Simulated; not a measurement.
Values are calculated unless marked as measured or tabulated.
Problem. The dubnium ion Db+, 104 electrons, occupied as [Rn] 5f14 6d2 7s2. Level of theory: scalar-relativistic Kohn-Sham, SCAN, spin-unpolarised, spherical densities, finite nucleus; meta-GGA in the generalised Kohn-Sham scheme; Fermi nuclear charge, rms radius 5.96 fm (estimated from 0.836 A^(1/3) + 0.57 fm) (a radial shooting solver on a logarithmic mesh with Libxc functionals). Some entries of the table are withheld. Estimate them.

| orbital | occ. | eigenvalue (hartree) | <r> (bohr) |
|---|---|---|---|
| 1s | 2 | -5945.939 | 0.01105 |
| 2s | 2 | -1175.319 | 0.04632 |
| 2p | 6 | -921.0188 | 0.04520 |
| 3s | 2 | -309.8308 | 0.1202 |
| 3p | 6 | -241.0576 | 0.1278 |
| 3d | 10 | -193.2452 | 0.1174 |
| 4s | 2 | -85.54573 | 0.2571 |
| 4p | 6 | -63.17599 | (1) |
| 4d | 10 | (2) | 0.2926 |
| 4f | 14 | -27.01526 | 0.2807 |
| 5s | 2 | -20.77177 | 0.5164 |
| 5p | 6 | -13.52001 | 0.5889 |
| 5d | 10 | -7.07207 | 0.6730 |
| 6s | 2 | -3.37628 | 1.118 |
| 6p | 6 | -1.68461 | (3) |
| 5f | 14 | -1.18930 | 0.8972 |
| 7s | 2 | -0.50412 | 2.864 |
| 6d | 2 | -0.40221 | 2.246 |

Solution. 
(1) 4p <r> (bohr): 0.2832
(2) 4d eigenvalue (hartree): -44.86802
(3) 6p <r> (bohr): 1.423

The calculation behind this took 0.16 s on one thread (processor not recorded).
